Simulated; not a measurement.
Reaction (formal exchange of groups at a B–Si bond): `BO[SiH2]B` + `CC(F)Cl` → `BCC(F)Cl` + `BO[SiH3]`

Computed with an electronic-structure code on PBE0-D4/def2-TZVP structures; ΔE is electronic, products minus reactants. CBS: MP2 limit from def2 TZ/QZ plus the TZ coupled-cluster correction, frozen cores. DFT in def2-TZVPP. One conformer a species, not always the lowest.

`BO[SiH2]B`:

```xyz
10

B    -1.659    0.237    1.376
O    -1.110   -0.045    0.182
Si    0.388   -0.632   -0.251
B     1.393    0.604   -1.461
H    -1.028    0.065    2.387
H    -2.781    0.660    1.396
H     1.187   -0.891    0.983
H     0.159   -1.931   -0.943
H     2.465    0.259   -1.866
H     0.987    1.675   -1.803
```

`CC(F)Cl`:

Z-matrix (Å, degrees):
```
C
C 1 1.499
H 1 1.090 2 110.2
H 1 1.092 2 109.1 3 119.8
H 1 1.090 2 110.0 3 -120.4
F 2 1.363 1 110.1 3 -179.0
Cl 2 1.783 1 111.1 3 60.8
H 2 1.091 1 113.3 3 -58.2
```

`BCC(F)Cl`:

```xyz
10

B    -0.897    1.143   -0.412
C    -0.253    0.058    0.501
C     0.789   -0.797   -0.161
F     1.850   -0.022   -0.530
Cl    1.393   -2.081    0.922
H    -0.782    1.107   -1.602
H    -1.570    1.999    0.083
H    -1.093   -0.579    0.820
H     0.143    0.478    1.432
H     0.421   -1.306   -1.053
```

`BO[SiH3]`:

Z-matrix (Å, degrees):
```
Si
O 1 1.658
H 1 1.482 2 107.9
H 1 1.482 2 107.9 3 -118.9
H 1 1.485 2 110.1 3 120.6
B 2 1.347 1 132.3 3 -120.7
H 6 1.199 2 118.0 1 180.0
H 6 1.204 2 120.0 1 0.0
```

| level | ΔE (kcal/mol) | difference from CCSD(T)/CBS |
| --- | --- | --- |
| PBE-D4 | -4.4 | 1.6 |
| r2SCAN-D4 | -5.6 | 0.4 |
| ωB97M-V | -7.0 | -1.0 |
| B2PLYP | -6.3 | -0.3 |
| PBE | -4.3 | 1.7 |
| HF/def2-TZVPP | -6.7 | -0.7 |
| MP2/def2-TZVPP | -7.6 | -1.6 |
| CCSD(T)/def2-TZVPP | -6.1 | -0.1 |
| SCS-MP2/def2-QZVPP | -7.2 | -1.2 |
| HF/CBS(def2) | -6.8 | -0.8 |
| CCSD(T)/CBS | -6.0 | 0 |

Largest T1 diagnostic among the species: 0.013.

CCSD(T)/CBS has its own doubt, a few kJ/mol and more with outer-core shells, so smaller differences from it don't rank the levels.

Wall-clock times of runs on species here (8 to 10 atoms): PBE-D4/def2-TZVPP single point (4 runs), 0.95 to 3 s each; r2SCAN-D4/def2-TZVPP single point (4 runs), 1.8 to 6 s each; B97M-V/def2-TZVPP single point (3 runs), 3.3 to 12 s each; MP2/def2-QZVPP single point (4 runs), 4.2 to 24 s each; PBE0-D4/def2-TZVP relaxation (4 runs), 10 to 32 s each; PBE0-D4/def2-TZVP vibrational analysis (3 runs), 25 s to 2.2 min each. They ran on 2 to 4 threads of Arm Neoverse V1 or Arm Neoverse V2 (where recorded). Some hosts were shared, and the program was a development build.
